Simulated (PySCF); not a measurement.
## Telling isomers of C5H7ClO2Si apart by NMR

Isolated molecule, a single conformation, non-relativistic Hamiltonian, fast rotation and ring inversion assumed for equivalent nuclei. GFN2-xTB geometry; NMR shieldings at PBE0/pcSseg-1/GIAO; PySCF 2.14.

δ = σ(ref) − σ, references computed at the same level: 1H, 13C vs TMS. Where no couplings were computed, multiplicities follow the n + 1 count of equivalent neighbours, and m marks all less simple cases (inequivalent or close neighbours, rings, F or P nearby). Shifts are as computed. Against solution values, carbons near 30 ppm lie about +3 ppm off and those near 130 ppm about +5 ppm; carbons on Cl a further +6 ppm. Of 1309 compounds with measured shifts, 239 miss one by over three times the rms of a fit or turn the order of signals round; such compounds aren't used in these exercises. Carbons bonded to Cl come out too deshielded.

(1) Tabulate the signals of `CC(=O)OC1=C[SiH2][C@H]1Cl`, `O=C1CC=CO[C@@H]1[SiH2]Cl`, `COC(=O)C#CC[SiH2]Cl` and their relative energies.

(2) What is the quickest way to tell O=C1CC=CO[C@@H]1[SiH2]Cl from COC(=O)C#CC[SiH2]Cl?

(3) What is the quickest way to tell CC(=O)OC1=C[SiH2][C@H]1Cl from COC(=O)C#CC[SiH2]Cl?

(4) What is the quickest way to tell CC(=O)OC1=C[SiH2][C@H]1Cl from O=C1CC=CO[C@@H]1[SiH2]Cl?

## Answers

(1) 
```tsv
SMILES	carbon types	δC	δH	E rel. (kcal/mol)
CC(=O)OC1=C[SiH2][C@H]1Cl	2×C 2×CH 1×CH3	175.0, 166.0, 122.4, 53.9, 24.1	6.31 (m, 1H), 4.90 (m, 1H), 4.59 (m, 1H), 4.39 (m, 1H), 2.26 (s, 3H)	24.3
O=C1CC=CO[C@@H]1[SiH2]Cl	1×C 3×CH 1×CH2	207.8, 149.8, 99.5, 83.6, 39.3	6.66 (d, 1H), 5.21 (m, 1H), 5.05 (m, 1H), 4.81 (m, 1H), 4.79 (m, 1H), 3.18 (m, 1H), 2.99 (m, 1H)	0.0
COC(=O)C#CC[SiH2]Cl	3×C 1×CH2 1×CH3	160.3, 92.2, 80.6, 52.5, 10.0	5.14 (t, 2H), 3.94 (s, 3H), 2.10 (t, 2H)	14.5
```

Energies are electronic energies at PBE0/pcSseg-1 on these geometries, without zero-point or thermal terms, each for the one conformer computed, which needn't be the lowest.

(2) Both give the same number of carbon signals, but DEPT or the intensities differ. The first has an alkene carbon bearing oxygen (CH) at 149.8 ppm, the second an alkyne carbon (C) at 92.2 ppm. Their most deshielded carbons lie at 207.8 and 160.3 ppm. In the proton spectra the most deshielded non-exchanging signals are 6.66 (d, 1H) and 5.14 (t, 2H).

(3) Both give the same number of carbon signals, but DEPT or the intensities differ. The first has a β carbon of an enol-ether or enamine type C=C (CH) at 122.4 ppm, the second an alkyne carbon (C) at 92.2 ppm. Their most deshielded carbons lie at 175.0 and 160.3 ppm. In the proton spectra the most deshielded non-exchanging signals are 6.31 (m, 1H) and 5.14 (t, 2H).

(4) Both give the same number of carbon signals, but DEPT or the intensities differ. The first has a methyl carbon α to a carbonyl (CH3) at 24.1 ppm, the second an sp3 CH2 α to a carbonyl at 39.3 ppm. Their most deshielded carbons lie at 175.0 and 207.8 ppm.

Run times: 3 timed runs behind this (PBE0/pcSseg-1 NMR shielding; inputs of 16 atoms) took 39 to 69 s of wall time each, on one thread of Arm Neoverse N1 or Arm Neoverse V1. The hosts were shared with other jobs, which can slow a run.
